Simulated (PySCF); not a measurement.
A PySCF script (with the pyscf-properties extension) for the NMR shieldings of `N#C[SiH2]CCN[SiH2]O`, C₃H₁₀N₂OSi₂, on a GFN2-xTB geometry:

```python
import basis_set_exchange as bse
import numpy as np
from pyscf import gto, dft
from pyscf.prop import nmr

atoms = """
N    -0.874667    1.255574    2.587804
C    -1.277593    0.541082    1.788156
Si   -1.947021   -0.633383    0.500253
C    -1.516806    0.042560   -1.226926
C    -0.094319    0.594496   -1.216023
N     0.761076   -0.281845   -0.448652
Si    2.232121    0.258974    0.286816
O     2.798454   -0.951544    1.209037
H    -1.374033   -1.951258    0.785509
H    -3.404479   -0.644611    0.690276
H    -1.592110   -0.766791   -1.956289
H    -2.215071    0.816694   -1.545816
H    -0.081410    1.569014   -0.723402
H     0.277049    0.736784   -2.242171
H     0.794322   -1.202765   -0.866394
H     1.863603    1.446671    1.047993
H     3.359836    0.458654   -0.621218
H     2.282289   -1.281989    1.939390
"""
names = dict.fromkeys(["N", "C", "Si", "O", "H"], "pcSseg-1")
basis = {el: gto.basis.parse(bse.get_basis(n, elements=[el], fmt="nwchem")) for el, n in names.items()}
mol = gto.M(atom=atoms, basis=basis, charge=0, verbose=0)
mf = dft.RKS(mol, xc="PBE0")
mf.grids.level = 2
mf.grids.alignment = dft.numint.BLKSIZE   # the property module wants whole blocks of grid points
mf.conv_tol = 1e-9
mf.kernel()

calc = nmr.RKS(mf)   # GIAO
C = mf.mo_coeff
Co = C[:, mf.mo_occ > 0]
resp = mf.gen_response(singlet=True, hermi=2)
def vind(x):   # induced exchange potential for any number of trial vectors
    d = np.einsum("pi,xij,qj->xpq", C, 2 * x.reshape(-1, C.shape[1], Co.shape[1]), Co, optimize=True)
    return np.einsum("xpq,pi,qj->xij", resp(d - d.transpose(0, 2, 1)), C, Co, optimize=True).ravel()
mo1, _ = nmr.rhf.solve_mo1(calc, with_cphf=vind)
sigma = calc.kernel(mo1)
for i, s in enumerate(sigma):   # ppm
    w = np.linalg.eigvalsh((s + s.T) / 2)
    print("%2d %-2s iso %8.1f  s11 %8.1f  s22 %8.1f  s33 %8.1f" % (i, mol.atom_pure_symbol(i), w.mean(), *w))
```

**Question.** What are the results?

**Answer.** 
```
 0 N  iso    -92.7  s11   -298.5  s22   -282.1  s33    302.4
 1 C  iso     61.7  s11    -52.8  s22    -47.9  s33    285.8
 2 Si iso    420.6  s11    389.8  s22    413.1  s33    459.0
 3 C  iso    168.5  s11    145.0  s22    169.0  s33    191.4
 4 C  iso    149.3  s11    128.7  s22    151.9  s33    167.4
 5 N  iso    207.6  s11    175.1  s22    219.7  s33    228.0
 6 Si iso    375.1  s11    355.8  s22    364.5  s33    404.9
 7 O  iso    304.8  s11    279.1  s22    303.0  s33    332.4
 8 H  iso     27.1  s11     24.2  s22     25.3  s33     31.8
 9 H  iso     27.4  s11     23.7  s22     25.3  s33     33.1
10 H  iso     30.5  s11     26.6  s22     28.3  s33     36.5
11 H  iso     30.4  s11     25.7  s22     27.4  s33     37.9
12 H  iso     28.8  s11     25.1  s22     28.2  s33     33.0
13 H  iso     28.3  s11     22.0  s22     27.5  s33     35.4
14 H  iso     31.5  s11     24.7  s22     31.3  s33     38.5
15 H  iso     26.6  s11     23.4  s22     26.0  s33     30.4
16 H  iso     26.7  s11     22.8  s22     24.9  s33     32.6
17 H  iso     30.0  s11     21.7  s22     26.1  s33     42.2
```

These numbers come from an equivalent density-fitted implementation of the same equations, which agrees with the script to about 0.01 ppm for H and up to a few tenths of a ppm for heavy atoms, so last digits may differ.

**Question.** Turn these shieldings into chemical shifts. Referencing at the same level of theory: ¹⁵N (σ = 267.73 ppm) against NH3; ¹³C (σ = 186.93 ppm), ²⁹Si (σ = 349.16 ppm), ¹H (σ = 31.72 ppm) against TMS; ¹⁷O (σ = 336.08 ppm) vs H2O.

**Answer.** Averaging equivalent atoms: N 0: 360.5; N 5: 60.1; C 1: 125.2; C 4: 37.6; C 3: 18.4; Si 6: -25.9; Si 2: -71.5; O 7: 31.3; H 15/16: 5.05; H 8/9: 4.49; H 12/13: 3.17; H 17: 1.72; H 10/11: 1.31; H 14: 0.23 ppm. Experimental scales use liquid or dissolved standards, which lie at an offset from isolated NH3 (liquid NH3: subtract about 20 ppm) and H2O (liquid H2O: subtract about 36 ppm). Unscaled 15N shifts of sp2 nitrogen come out 20 to 40 ppm too high even then.

Size and cost of the density-fitted run: 200 basis functions, 44 s wall time on 1 thread of an Arm Neoverse V2, shared host; peak memory 0.9 GiB.
